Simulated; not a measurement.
Problem. All-electron atom: the dubnium ion Db1.25+ in [Rn] 5f14 6d(up 1.5, down 1.5) 7s(up 0.5, down 0.25) (fractional occupations, a model configuration). Calculated with a radial shooting solver on a logarithmic mesh with Libxc functionals: scalar-relativistic Kohn-Sham, PBE, spin-polarised, spherical densities, point nucleus. Some entries of the table are withheld. Estimate them.

orbital  occ.  eigenvalue (hartree)  r(max) (bohr)
1s up       1             -5967.590       0.006166
1s down     1             -5967.590       0.006166
2s up       1             -1178.052        0.03864
2s down     1             -1178.051        0.03864
2p up       3             -919.0332        0.03476
2p down     3             -919.0332        0.03476
3s up       1             -309.7874         0.1108
3s down     1             -309.7873         0.1108
3p up       3             -240.0524         0.1176
3p down     3             -240.0523         0.1176
3d up       5             -192.6322        0.09690
3d down     5             -192.6321        0.09690
4s up       1             -85.20350         0.2457
4s down     1             -85.20342         0.2457
4p up       3             -62.61659         0.2703
4p down     3             -62.61650         0.2703
4d up       5             -44.54224         0.2728
4d down     5             -44.54214         0.2728
4f up       7             -26.86835         0.2316
4f down     7             -26.86826         0.2316
5s up       1             -20.68973         0.4951
5s down     1             -20.68963         0.4951
5p up       3             -13.34985         0.5605
5p down     3             -13.34974         0.5605
5d up       5              -7.00101         0.6209
5d down     5              -7.00082         0.6209
6s up       1              -3.44424          1.019
6s down     1              -3.44381          1.019
6p up       3              -1.69899            (1)
6p down     3              -1.69768            (2)
5f up       7              -1.20499         0.7217
5f down     7              -1.20459         0.7217
7s up     0.5                   (3)          2.540
7s down  0.25                   (4)          2.538
6d up     1.5              -0.42961          1.801
6d down   1.5              -0.42442          1.795

Solution. 
(1) 6p up r(max) (bohr): 1.250
(2) 6p down r(max) (bohr): 1.249
(3) 7s up eigenvalue (hartree): -0.53842
(4) 7s down eigenvalue (hartree): -0.53129

The calculation behind this needed 0.38 s of wall time on one thread (processor not recorded).
